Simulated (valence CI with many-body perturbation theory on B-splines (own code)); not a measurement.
**Level structure of No LXXII**

Method: valence CI with perturbative core correlation (CI+MBPT): three valence electrons over a frozen Dirac-Fock core [Ar] 3d10, a basis of 11 s, 11 p, 10 d, 8 f, 5 g, 2 h functions for each j, with the one-electron correlation potential Σ1 (screened to all orders), the two-electron term Σ2, the three-electron term Σ3, Breit, model QED; selected single and double excitations, second order for the rest, scaled by the run's own slope (own B-spline code, finite nucleus).

No measured spectrum was set against this ion. As an estimate, large intervals hold to a few tenths of a per cent, small ones and those within an open d or f shell to about a per cent.

Levels 136 to 180 of 185, with energies above the lowest level, (4s^2 4p1/2) J=1/2. "Leading %" is the weight of the configuration and term that name the level; weights of strongly mixed levels are sums over their largest components and can fall short. In the jj column 3d3/2^4 stands for four electrons in 3d with j = 3/2. Lifetimes count E1, E2, E3, M1 and M2 decay at the calculated energies, and are blank where another channel may lead or the interval is too uncertain; long ones can be off by a factor of two.

```csv
No.,Configuration,Term,J,E (× 10³ cm⁻¹),Leading %,Lifetime,g,Leading jj
136,4s 4d 4f,4D°,1/2,17827,51,64.2 fs,0.475,4s 4d3/2 4f5/2 (95 %)
137,4p 4d2,4D°,7/2,17862,36,300 fs,1.224,4p1/2 4d5/2^2 (92 %)
138,4p 4d2,2G°,9/2,17872,35,363 fs,1.114,4p1/2 4d5/2^2 (91 %)
139,4p 4d2,2P°,3/2,17891,29,356 fs,1.291,4p1/2 4d5/2^2 (95 %)
140,4p 4d2,2F°,5/2,17899,38,366 fs,1.076,4p1/2 4d5/2^2 (94 %)
141,4s 4d 4f,4F°,7/2,17909,33,86.5 fs,1.117,4s 4d3/2 4f7/2 (94 %)
142,4s 4d 4f,4G°,9/2,17910,30,79.2 fs,1.143,4s 4d3/2 4f7/2 (96 %)
143,4s 4d 4f,4P°,5/2,17954,34,84.2 fs,1.307,4s 4d3/2 4f7/2 (98 %)
144,4s 4d 4f,4H°,11/2,17981,56,79.7 fs,1.126,4s 4d3/2 4f7/2 (91 %)
145,4s 4d 4f,2G°,7/2,17996,30,68.7 fs,1.099,4s 4d3/2 4f7/2 (92 %)
146,4p 4d2,2P°,1/2,18004,69,377 fs,0.650,4p1/2 4d5/2^2 (97 %)
147,4s 4d 4f,2H°,9/2,18014,59,83.3 fs,0.966,4s 4d3/2 4f7/2 (92 %)
148,4s 4d 4f,2F°,5/2,18048,35,67.3 fs,1.141,4s 4d3/2 4f7/2 (93 %)
149,4s 4d 4f,2P°,3/2,18087,41,65.9 fs,1.115,4s 4d3/2 4f7/2 (91 %)
150,4s2 5s,2S,1/2,18139,99,15.2 fs,1.992,4s^2 5s (99 %)
151,4s 4d 4f,4G°,9/2,18509,52,416 fs,1.125,4s 4d5/2 4f5/2 (97 %)
152,4s 4d 4f,4G°,7/2,18514,32,382 fs,1.127,4s 4d5/2 4f5/2 (98 %)
153,4s 4d 4f,4D°,5/2,18528,41,378 fs,1.154,4s 4d5/2 4f5/2 (98 %)
154,4p2 4d,2D,3/2,18529,31,34.8 fs,1.165,4p3/2^2 4d3/2 (99 %)
155,4s 4d 4f,4D°,3/2,18560,46,368 fs,1.138,4s 4d5/2 4f5/2 (98 %)
156,4p2 4d,4P,1/2,18582,50,34.9 fs,1.730,4p3/2^2 4d3/2 (98 %)
157,4p2 4d,4D,5/2,18583,27,35.0 fs,1.152,4p3/2^2 4d3/2 (97 %)
158,4s 4d 4f,2H°,11/2,18585,43,390 fs,1.144,4s 4d5/2 4f5/2 (87 %)
159,4s 4d 4f,4P°,1/2,18588,81,387 fs,2.152,4s 4d5/2 4f5/2 (99 %)
160,4s 4d 4f,2G°,7/2,18605,64,344 fs,0.956,4s 4d5/2 4f5/2 (92 %)
161,4p2 4d,2F,7/2,18607,42,34.6 fs,1.095,4p3/2^2 4d3/2 (98 %)
162,4s 4d 4f,2F°,5/2,18640,55,368 fs,0.937,4s 4d5/2 4f5/2 (97 %)
163,4s 4d 4f,2D°,3/2,18664,53,365 fs,1.042,4s 4d5/2 4f5/2 (90 %)
164,4s 4d 4f,2H°,9/2,18686,67,333 fs,0.949,4s 4d5/2 4f5/2 (92 %)
165,4s 4d 4f,4H°,13/2,18692,100,802 fs,1.220,4s 4d5/2 4f7/2 (100 %)
166,4p2 4d,2D,3/2,18711,70,35.5 fs,0.835,4p3/2^2 4d3/2 (98 %)
167,4s 4d 4f,2P°,1/2,18714,72,326 fs,0.623,4s 4d5/2 4f5/2 (96 %)
168,4s 4d 4f,4F°,9/2,18732,63,552 fs,1.238,4s 4d5/2 4f7/2 (98 %)
169,4s 4d 4f,2F°,7/2,18814,60,532 fs,1.096,4s 4d5/2 4f7/2 (94 %)
170,4s 4d 4f,2H°,11/2,18823,79,669 fs,1.100,4s 4d5/2 4f7/2 (95 %)
171,4s 4d 4f,2D°,5/2,18843,45,483 fs,1.302,4s 4d5/2 4f7/2 (98 %)
172,4p 4d 4f,4I,9/2,18873,59,5.37 ps,0.806,4p1/2 4d3/2 4f5/2 (100 %)
173,4s2 5p,2P°,1/2,18878,99,37.5 fs,0.662,4s^2 5p1/2 (99 %)
174,4s 4d 4f,4G°,11/2,18882,53,417 fs,1.178,4s 4d5/2 4f7/2 (94 %)
175,4s 4d 4f,2D°,3/2,18887,49,462 fs,1.062,4s 4d5/2 4f7/2 (90 %)
176,4s 4d 4f,2F°,7/2,18904,55,429 fs,1.215,4s 4d5/2 4f7/2 (98 %)
177,4s 4d 4f,2D°,5/2,18973,49,403 fs,1.049,4s 4d5/2 4f7/2 (96 %)
178,4p 4d 4f,4G,5/2,18987,43,371 fs,0.783,4p1/2 4d3/2 4f5/2 (99 %)
179,4s 4d 4f,2G°,9/2,18997,59,388 fs,1.059,4s 4d5/2 4f7/2 (94 %)
180,4s 4d 4f,2P°,1/2,19008,82,447 fs,0.699,4s 4d5/2 4f7/2 (97 %)
```

Time and hardware: the run behind this took 2 min on one thread of Arm Neoverse V1. The host was shared, so the time is rough.
